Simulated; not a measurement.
A set of 12 reactions (group exchange), with CCSD(T)/CBS values in kJ/mol:

| reaction | ΔE |
| --- | --- |
| `C=C[Se][GeH3]` + `C[SiH3]` → `C=C[Se][SiH2]C` + GeH₄ | -8.7 |
| `C[O][Mg][O]C` + `FC=C(F)F` → `C[O][Mg][F]` + `CO/C(F)=C/F` | -97.8 |
| `O=[CH][GeH2][SiH3]` + `C[SiH2]O` → `O=CC[SiH2]O` + `[SiH3][GeH3]` | -22.8 |
| `C[CH](C)[Mg][CH](C)C` + `CCC(C)C` → `CCC(C)(C)C(C)C` + `C[CH](C)[MgH]` | -2.4 |
| `C=C([SiH3])CCl` + `CF` → `C=C([SiH3])CF` + `CCl` | -5.2 |
| `[SnH3][I]` + `FCC1=CC1` → `F[CH2][SnH3]` + `IC1=CC1` | 172.5 |
| `CCCCCCCCO` + `CCC` → `CCCCCCCCCCO` + CH₄ | -7.0 |
| `[CH3][Al]([CH3])[SeH]` + `CO[SiH2]C` → `CO[SiH](C)[SeH]` + `[CH3][AlH][CH3]` | 58.2 |
| `BC(C)(C)Cl` + `CCO[SiH3]` → `BC(C)O[SiH3]` + `CC(C)Cl` | 26.6 |
| `[SiH3][AlH][GeH3]` + `CC(F)Cl` → `C[C](F)(Cl)[GeH3]` + `[AlH2][SiH3]` | 63.1 |
| `NC[SiH2]F` + `[CH3][GeH2][F]` → `[CH3][GeH]([F])[SiH2]F` + CH₃NH₂ | -6.0 |
| `COB(Br)Br` + `C=[N][SnH3]` → `C=[N][SnH2][CH3]` + `OB(Br)Br` | -84.7 |

Gas-phase electronic energies from the program, PBE0-D4/def2-TZVP geometries. CCSD(T)/CBS adds triple-zeta CCSD(T) − MP2 to the extrapolated MP2 energy (def2 sets, frozen cores). This one scheme is used for every species. DFT in def2-TZVPP. B3LYP here is the variant with VWN-RPA as its local correlation; programs differ in this. Elements past krypton have def2 core potentials. For Br, Ge, I, Mg, Se, Sn outer-core shells are correlated without core-valence functions, which leaves a few kJ/mol of doubt a bond. Scalar relativity is left out up to krypton. Each species was taken in one conformer, which may not be the lowest. Close contacts that the SMILES don't draw, and that count in the energies: Cl···B 2.09 Å in `BC(C)(C)Cl`.

(1) Give the mean, mean absolute and largest difference (level minus CCSD(T)/CBS, kJ/mol) for: B3LYP-D4, ωB97M-V, B2PLYP, PBE, B3LYP, HF/def2-TZVPP, MP2/def2-TZVPP, SCS-MP2/def2-TZVPP, CCSD/def2-TZVPP, HF/def2-QZVPP, MP2/def2-QZVPP, SCS-MP2/def2-QZVPP, HF/CBS(def2), CCSD/CBS(def2). (Estimate.)

The largest T1 diagnostic in the set is 0.015, for `O=[CH][GeH2][SiH3]` (customary mark 0.02).

CCSD(T)/CBS is a level of theory with its own doubt, and the functionals carry their triple-zeta basis error, so these figures describe this set and don't rank the functionals.

Results:

(1) The program gave:
| level | mean | mean absolute | largest |
| --- | --- | --- | --- |
| B3LYP-D4 | 1.2 | 2.8 | 12.9 |
| ωB97M-V | 0.1 | 3.3 | -8.6 |
| B2PLYP | 3.3 | 4.1 | 12.4 |
| PBE | 4.3 | 8.4 | 21.9 |
| B3LYP | 6.1 | 8.1 | 27.0 |
| HF/def2-TZVPP | 8.0 | 13.6 | 35.3 |
| MP2/def2-TZVPP | -1.3 | 4.1 | -9.5 |
| SCS-MP2/def2-TZVPP | 0.3 | 3.2 | -8.5 |
| CCSD/def2-TZVPP | 0.8 | 3.1 | 5.8 |
| HF/def2-QZVPP | 7.8 | 13.4 | 35.5 |
| MP2/def2-QZVPP | -1.1 | 3.3 | -6.1 |
| SCS-MP2/def2-QZVPP | 0.4 | 2.2 | -5.1 |
| HF/CBS(def2) | 7.8 | 13.4 | 35.5 |
| CCSD/CBS(def2) | 1.1 | 2.3 | 6.5 |

Wall times of runs on species here (5 to 33 atoms): PBE0-D4/def2-TZVPP single point (48 runs), 0.25 to 21 s each on 2 to 10 threads, plus one NVIDIA H100 GPU for 7 of the runs; B97M-V/def2-TZVPP single point (37 runs), 1 to 36 s each on 2 to 10 threads, plus one NVIDIA H100 GPU for 5 of the runs; wB97M-V/def2-TZVPP single point (48 runs), 0.9 to 41 s each on 2 to 10 threads, plus one NVIDIA H100 GPU for 7 of the runs; MP2/def2-QZVPP single point (41 runs), 4.3 to 69 s each on 2 to 10 threads, plus one NVIDIA H100 GPU for 9 of the runs; PBE0-D4/def2-TZVP relaxation (48 runs), 0.85 s to 2.2 min each on 2 to 10 threads, plus one NVIDIA H100 GPU for 9 of the runs; PBE0-D4/def2-TZVP vibrational analysis (32 runs), 1.7 s to 7.1 min each on 2 to 4 threads. They ran on various AMD EPYC, Arm Neoverse and Intel Xeon processors (where recorded). Some hosts and some GPUs were shared, and the program was a development build.
